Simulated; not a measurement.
`C[SiH](O)S[SiH3]` + HBr → `C[SiH](O)Br` + `[SiH3]S` at 298.15 K and 1 bar (ligand exchange at the Si–S bond).

Program: an electronic-structure code. Geometries: PBE0-D4/def2-TZVP. ΔE: electronic, gas phase. CCSD(T)/CBS adds triple-zeta CCSD(T) − MP2 to the extrapolated MP2 energy (def2 sets, frozen cores). For Br outer-core shells are correlated without core-valence functions, which leaves a few kJ/mol of doubt a bond. Scalar relativity is left out up to krypton. Each species was taken in one conformer, which may not be the lowest.

```tsv
species	CCSD(T)/CBS energy (Eh)	H − E (kJ/mol)	S (J/(mol·K))
`C[SiH](O)S[SiH3]`	-1094.09185	256.8	394.2
HBr	-2573.91920	24.6	198.6
`C[SiH](O)Br`	-2978.74949	179.7	339.5
`[SiH3]S`	-689.27336	102.7	272.7
```

H − E and S are ideal-gas, rigid-rotor, harmonic terms from PBE0-D4/def2-TZVP, for one conformer and one mirror image of each species. 1 Eh = 2625.50 kJ/mol, R = 8.31446 J/(mol·K).

Question: By hand: ΔE, ΔH, ΔS and ΔG.

Answer: ΔE = (-2978.74949) + (-689.27336) − (-1094.09185) − (-2573.91920) = -0.01180 Eh = -31.0 kJ/mol. Δ(H − E) = 179.7 + 102.7 − 256.8 − 24.6 = 1.0, so ΔH = -30.0 kJ/mol. ΔS = 339.5 + 272.7 − 394.2 − 198.6 = 19.4 J/(mol·K). ΔG = -30.0 − 298.15 × (19.4)/1000 = -35.8 kJ/mol.

Question: By hand: the equilibrium constant, and the temperature at which ΔG would vanish if ΔH and ΔS stayed fixed.

Answer: log₁₀ K = −ΔG/(RT ln 10) = 6.3. ΔH and −TΔS have one sign here, so there is no such temperature.

ΔH outweighs TΔS. A doubt of 5 kJ/mol in ΔE shifts log₁₀ K by 0.9 here. Other conformers and mirror images would add mixing entropy, several J/(mol·K) or more a flexible species. Modes under 60 cm⁻¹, often nearly free rotors, make the harmonic entropy too high. These are equilibria of isolated gas molecules and say nothing of rates. Largest T1 diagnostic: 0.011 (customary marks: 0.02 for closed shells, 0.045 for open ones).

Wall times of runs on species here (2 to 13 atoms): PBE0-D4/def2-TZVP relaxation (4 runs), 2.5 to 32 s each; PBE0-D4/def2-TZVP vibrational analysis (4 runs), 3.5 s to 2.1 min each. They ran on 2 to 4 threads of various AMD EPYC and Intel Xeon processors (where recorded). Some hosts were shared, and the program was a development build.
